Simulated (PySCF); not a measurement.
**Name the molecule from its bond curve**

A diatomic of charge 0 contains At. Its triplet curve at PBE0 in a double-zeta basis (scalar-relativistic core potentials, PySCF), in eV from the separated fragments:

```
R (Å)  E (eV)
2.157  -1.160
2.257  -1.781
2.357  -2.110
2.433  -2.221
2.508  -2.247
2.583  -2.210
2.684  -2.093
2.809  -1.876
2.959  -1.565
3.160  -1.144
```

The fit gives ωe = 340 cm⁻¹ and the rotational constant Bₑ = 0.1001 cm⁻¹.

Which atom is the partner?

The minimum lies at 2.498 Å, so the reduced mass is 16.8576 u Å² cm⁻¹/(Bₑ·Re²) = 26.99 u. With At at 209.99 u the partner weighs about 31.0 u: P. The molecule is PAt.

Spin–orbit coupling is left out, which matters for elements this heavy, above all for dissociation energies. The state was picked by a PBE0 search and need not be the measured ground state.
